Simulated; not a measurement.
All-electron atom: Db II in [Rn] 5f14 6d2 7s2.

Calculated with a radial shooting solver on a logarithmic mesh with Libxc functionals: Dirac Kohn-Sham, LB94 model potential, spin-unpolarised, spherical densities, finite nucleus; open shells fill j = l - 1/2 first; Fermi nuclear charge, rms radius 5.96 fm (estimated from 0.836 A^(1/3) + 0.57 fm).

Energy parts (eV):
part                   energy
kinetic            1449718.37
electron-nucleus  -2907719.19
Hartree             394013.81
(The LB94 potential has no energy functional, so no total or exchange-correlation energy is given.)

Orbitals (lengths in bohr, moments of r in powers of bohr):
orbital,occ.,eigenvalue (eV),<r^4>
1s1/2,2,-161564.0,9.292e-08
2s1/2,2,-31867.59,0.00001165
2p1/2,2,-30969.08,6.282e-06
2p3/2,4,-23343.41,0.00001565
3s1/2,2,-8389.231,0.0004154
3p1/2,2,-7954.839,0.0003403
3p3/2,4,-6140.208,0.0006571
3d3/2,4,-5449.844,0.0004016
3d5/2,6,-5115.778,0.0004786
4s1/2,2,-2311.857,0.007982
4p1/2,2,-2104.205,0.007805
4p3/2,4,-1603.164,0.01382
4d3/2,4,-1273.953,0.01346
4d5/2,6,-1187.796,0.01555
4f5/2,6,-754.9746,0.01356
4f7/2,8,-730.2687,0.01452
5s1/2,2,-563.8086,0.1227
5p1/2,2,-474.7780,0.1377
5p3/2,4,-337.4535,0.2504
5d3/2,4,-206.8641,0.3632
5d5/2,6,-187.0537,0.4292
5f5/2,6,-39.9202,1.643
5f7/2,8,-36.5530,1.880
6s1/2,2,-98.9041,2.674
6p1/2,2,-70.3185,3.962
6p3/2,4,-46.6969,8.804
6d3/2,2,-16.6813,46.43
6d5/2,0,-15.1624,61.19
6f5/2,0,-3.7492,5720
6f7/2,0,-3.7410,5801
7s1/2,2,-17.9219,118.6
7p1/2,0,-12.4867,260.7
7p3/2,0,-10.1512,519.1

The highest occupied level is 6d3/2 at -16.681 eV. For comparison, the ionisation energy in NIST's Atomic Spectra Database is 14 eV (theoretical). In exact Kohn-Sham theory the highest level is minus the ionisation energy, but local and semilocal functionals leave it too shallow, through self-interaction and a potential that decays too fast; potentials with the right tail come closer. Summed over all electrons, <r^2> = 68.85 bohr^2, which gives a Langevin (diamagnetic) susceptibility term of -54.5 x 10^-6 cm^3/mol. The density falls to 0.001 e/bohr^3 at r = 4.39 bohr. The electron density at the nucleus is 1.882e+07 e/bohr^3.

Beside tabulated values, note that spin-unpolarised runs miss the spin-polarisation part of the exchange energy of open shells.

Cost: the run behind this took 0.3 s of wall time on one thread (processor not recorded).
